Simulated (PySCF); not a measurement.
Dipole moment and polarisability of `C#CCP(P)C1CC1`

Compound: C6H10P2.
Structure used (GFN2-xTB), in Å, numbered top down from 1:
```
atom  x, y, z in Å
C1     3.877   -0.403   -0.105
C2     2.734   -0.408   -0.462
C3     1.346   -0.397   -0.848
P4     0.245   -0.146    0.654
P5     0.737    1.941    1.006
C6    -1.318    0.139   -0.276
C7    -2.194   -1.046   -0.567
C8    -2.618   -0.043    0.453
H9     4.886   -0.408    0.183
H10    1.075   -1.358   -1.296
H11    1.162    0.403   -1.573
H12    0.012    1.982    2.195
H13    1.920    1.623    1.667
H14   -1.275    0.925   -1.025
H15   -2.714   -1.074   -1.513
H16   -1.871   -2.016   -0.217
H17   -3.431    0.628    0.219
H18   -2.581   -0.333    1.493
```

Level: wB97X-D/def2-SVPD (PySCF), static field, nuclei fixed, core orbitals frozen in the response. The polarisability tensor in these axes (au):

```
x   147.86   4.91   2.65
y     4.91 112.29  11.61
z     2.65  11.61  99.41
```

Question: What are the eigenvalues, a third of the trace, and Δα (Δα² = ½Σ(αi − αj)² over the three pairs)?

Answer: Principal values 92.58, 118.08 and 148.91 au; mean 119.86 au = 17.76 Å³ = 19.76 × 10⁻⁴⁰ C²·m²/J; Δα = 48.85 au (41 % of the mean).

Question: What is the dipole moment, and where does it point?

Answer: (-1.11, -0.15, -0.62) D, 1.28 D in size, pointing from the negative to the positive side. Measured along this direction, the outermost atoms are H9 at the negative end and H15 at the positive end.

Question: How large is μ²/3kT at 298 K beside α?

Answer: In Gaussian units μ²/3kT = 13.26 Å³ against 17.76 Å³, a ratio of 0.75; the Debye molar polarisation (4π/3)N_A(α + μ²/3kT) is 78.2 cm³/mol, leaving out the vibrational part.

Question: Rayleigh depolarisation ratio (linearly polarised light, static tensor)?

Answer: ρ = 3Δα²/(45ᾱ² + 4Δα²) = 7160.4/(646436 + 9547.2) = 0.0109.

Question: Find the Langevin capture rate constant for NO+ (29.998 u) meeting this molecule (144.026 u), k = 2.342 × 10⁻⁹ cm³/s × √(α in Å³ / reduced mass in u).

Answer: The reduced mass is 24.83 u, so k = 1.98 × 10⁻⁹ cm³/s. The formula leaves out the permanent dipole, which adds to the capture rate.

Isolated species at its GFN2-xTB geometry (one conformer only).

The TDDFT wB97X-D/def2-SVPD run behind this (18 atoms in its input) took 3 min of wall time on one thread (processor not recorded).
